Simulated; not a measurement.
All-electron atom: Mc in [Rn] 5f14 6d10 7s1 7p4 (a chosen configuration; the ground configuration is not known). Method: Dirac Kohn-Sham, PBE, spin-unpolarised, spherical densities, finite nucleus; open shells fill j = l - 1/2 first; Fermi nuclear charge, rms radius 6.1 fm (estimated from 0.836 A^(1/3) + 0.57 fm); computed with a radial shooting solver on a logarithmic mesh with Libxc functionals.

Unscreened Slater integrals over Kohn-Sham orbitals (cm^-1). Large and small components are both included.

F0(7p3/2,7p3/2): 55989
F2(7p3/2,7p3/2): 29672
F0(7p3/2,7p1/2): 64436
G2(7p3/2,7p1/2): 27142
F0(7p3/2,7s1/2): 67411
G1(7p3/2,7s1/2): 25947
F0(7p3/2,6d5/2): 70266
F2(7p3/2,6d5/2): 21395
G1(7p3/2,6d5/2): 8340.7
G3(7p3/2,6d5/2): 6806.0
F0(7p1/2,7p1/2): 80114
F0(7p1/2,7s1/2): 86915
G1(7p1/2,7s1/2): 57764
F0(7p1/2,6d5/2): 94614
G3(7p1/2,6d5/2): 21527
F0(7s1/2,7s1/2): 96194
F0(7s1/2,6d5/2): 108030
G2(7s1/2,6d5/2): 38315
F0(6d5/2,6d5/2): 130830
F2(6d5/2,6d5/2): 69984
F4(6d5/2,6d5/2): 47211

The calculation behind this took 0.24 s on one thread of Intel Xeon Platinum 8488C. The host was shared with other jobs.
